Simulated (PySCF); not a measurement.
The PySCF input:
```python
from pyscf import gto, scf, mp

mol = gto.Mole()
mol.atom = '''
    C    -1.139456    0.253716   -0.272356
    C     0.375661    0.320014   -0.091012
    O     1.057546   -0.673674    0.339743
    H    -1.481807    1.152141   -0.776477
    H    -1.661404    0.151182    0.684314
    H    -1.346193   -0.622051   -0.883455
    H     0.611806    1.265735    0.437877
'''
mol.basis = 'pcseg-1'
mol.charge = 0
mol.spin = 2
mol.verbose = 3
mol.build()

mf = scf.UHF(mol)
mf.kernel()

pt = mp.MP2(mf, frozen=3)
pt.kernel()
print('E(MP2) = %.10f' % pt.e_tot)
```

Problem. What MP2 correlation energy does MP2/pcseg-1 in PySCF give?

Solution. -0.4050 Eh

Problem. What number of basis functions does MP2/pcseg-1 give?

Solution. 62

Problem. Estimate the SCF-reference <S^2> that MP2/pcseg-1 returns for this input.

Solution. 2.014

Problem. What is the computed SCF-reference HOMO energy (MP2/pcseg-1)?

Solution. -9.15 eV

Problem. What is the computed SCF-reference Mulliken (on the basis functions themselves) charges in atom order (MP2/pcseg-1)?

Solution. C1 -0.25, C2 0.01, O3 -0.23, H4 0.12, H5 0.11, H6 0.11, H7 0.12

These values belong to the state on which the SCF converged, which isn't shown to be the lowest.
